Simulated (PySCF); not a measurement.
Electron correlation in Pa⁷⁷⁺ (protactinium, charge +77)

[Ne] 3s2 3p2, high-spin 3P determinant. All numbers are calculated (PySCF 2.14, scalar relativity by spin-free X2C-1e, in an uncontracted even-tempered set (16 s from 27 bohr⁻², ratio 2.5; 13 p from 35 bohr⁻², ratio 2.5; 4 d from 130 bohr⁻², ratio 2.7; 4 f from 200 bohr⁻², ratio 2.7)). Frozen: 1s2; 12 electrons correlated; the 18 highest virtual orbitals of each spin left out.

| level | correlation energy (mhartree) |
| --- | --- |
| CCSD | -567.05 |
| (T) | -0.24 |
| CCSD(T) | -567.29 |

Diagnostics: T1 = 0.00014, D1 = 0.0006, largest double amplitude 0.019.

Spin-orbit coupling is strong in this species (close to jj coupling), so the high-spin LS determinant is a model state, not a physical level.

Cost of the coupled-cluster step: of the order of 50 core-seconds, for 12 correlated electrons.

At this charge the one-electron X2C treatment keeps the bare 1/r₁₂, with no two-electron picture change or Breit term. The effect here is smaller than on the frozen 1s shell; and a scalar Hamiltonian misses the large spin-orbit splitting of the p shells, which matters for ns² → np² pairs.

Spin-orbit coupling is strong in this species, so the high-spin LS determinant is a model state.
